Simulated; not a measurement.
The gradient vanishes at this geometry of GeCl3(CH3).

```xyz
8

Ge     0.0000     0.7920    -0.1732
Cl     1.7407     1.3530    -1.3244
Cl     0.0000     1.9975     1.6204
Cl    -1.7407     1.3530    -1.3242
C      0.0000    -1.1159     0.2442
H     -0.0002    -1.2387     1.3334
H     -0.8990    -1.5704    -0.1881
H      0.8992    -1.5704    -0.1878
```
Charge 0, spin multiplicity 1.

### Question
Is this stationary point a minimum or a saddle point for PBE/def2-TZVP, restricted as run? Give the evidence from the Hessian.

### Answer
First-order saddle, 117i cm⁻¹. Modes (cm⁻¹): 117i, 127, 127, 169, 171, 171, 382, 414, 414, 592, 798, 799 (the lowest ones). The lowest imaginary mode moves mainly H6, H7, H8. Stepping along it and relaxing lowers the energy by 0.84 kcal/mol: the bonds are kept, in a shape that is tetrahedral (that point against this one: another conformation, Cl–Ge–C–H torsions 60° against 0/120°), and the point group is then C3v (minimum).
